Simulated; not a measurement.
GaEt3 (C6H15Ga). Total charge 0; singlet. Geometry PBE-D4/def2-SVP.

```xyz
22

C     1.5235    0.0846   -0.5583
C     1.8049   -1.1229   -1.4664
C    -1.1634   -1.4682    0.9330
C    -0.2010   -2.3252    1.7682
C    -1.4189    1.8683    0.0110
C    -0.7097    3.0679   -0.6270
Ga   -0.3545    0.1802    0.1334
H     2.1866    0.0473    0.3369
H     1.7745    1.0352   -1.0755
H     2.8680   -1.1729   -1.7884
H     1.5764   -2.0858   -0.9623
H     1.1939   -1.0978   -2.3938
H    -1.5578   -2.0629    0.0758
H    -2.0600   -1.1840    1.5253
H    -0.6776   -3.2569    2.1440
H     0.6933   -2.6332    1.1863
H     0.1751   -1.7788    2.6594
H    -1.7628    2.1091    1.0430
H    -2.3552    1.6186   -0.5393
H    -1.3548    3.9724   -0.6715
H     0.2057    3.3529   -0.0666
H    -0.3861    2.8520   -1.6672
```

LC-ωPBE has ω = 0.4 bohr⁻¹. Another isomer (singlet) lies 0.38 eV lower at PBE0-D4/def2-TZVP; other spin states weren't run for this one.

(1) Estimate the orbital energies around the gap (eV) with PBE-D4/def2-SVP, PBE-D4/def2-TZVP, r2SCAN-D4/def2-TZVP, PBE0-D4/def2-SVP, LC-ωPBE/def2-TZVP.

Results:

(1) 
| orbital | PBE-D4/def2-SVP | PBE-D4/def2-TZVP | r2SCAN-D4/def2-TZVP | PBE0-D4/def2-SVP | LC-ωPBE/def2-TZVP |
| --- | --- | --- | --- | --- | --- |
| HOMO−9 | -9.53 | -9.62 | -10.02 | -11.13 | -14.18 |
| HOMO−8 | -8.96 | -9.02 | -9.35 | -10.45 | -13.38 |
| HOMO−7 | -8.64 | -8.71 | -9.04 | -10.12 | -13.01 |
| HOMO−6 | -8.54 | -8.61 | -8.94 | -10.03 | -12.91 |
| HOMO−5 | -8.10 | -8.19 | -8.49 | -9.53 | -12.48 |
| HOMO−4 | -7.94 | -8.03 | -8.35 | -9.39 | -12.29 |
| HOMO−3 | -7.88 | -7.98 | -8.29 | -9.33 | -12.22 |
| HOMO−2 | -7.82 | -7.92 | -8.24 | -9.28 | -12.16 |
| HOMO−1 | -5.59 | -5.67 | -5.89 | -6.82 | -9.50 |
| HOMO | -5.56 | -5.63 | -5.86 | -6.78 | -9.46 |
| LUMO | -1.40 | -1.48 | -1.22 | -0.61 | 1.43 |
| LUMO+1 | 0.10 | -0.27 | 0.23 | 0.91 | 2.54 |
| LUMO+2 | 1.08 | 0.58 | 1.20 | 1.92 | 3.45 |
| LUMO+3 | 1.29 | 0.73 | 1.39 | 2.12 | 3.51 |
| LUMO+4 | 1.97 | 1.47 | 2.18 | 2.91 | 4.43 |
| LUMO+5 | 2.23 | 1.57 | 2.37 | 3.14 | 4.46 |

Wall times with 22 atoms in the input: PBE-D4/def2-SVP single point, 2.5 s; PBE0-D4/def2-SVP single point, 4.1 s; PBE-D4/def2-TZVP single point, 5.5 s; LC-wPBE/def2-TZVP single point, 6.5 s; r2SCAN-D4/def2-TZVP single point, 9 s. They ran on 4 threads of Arm Neoverse V2. Launch command: `dft run in.yaml --threads 4 --pin off --events-out ev --progress --plain --max-ram 4787MiB`. The times give a sense of scale, and aren't a controlled comparison. The hosts were shared, and the program was a development build.
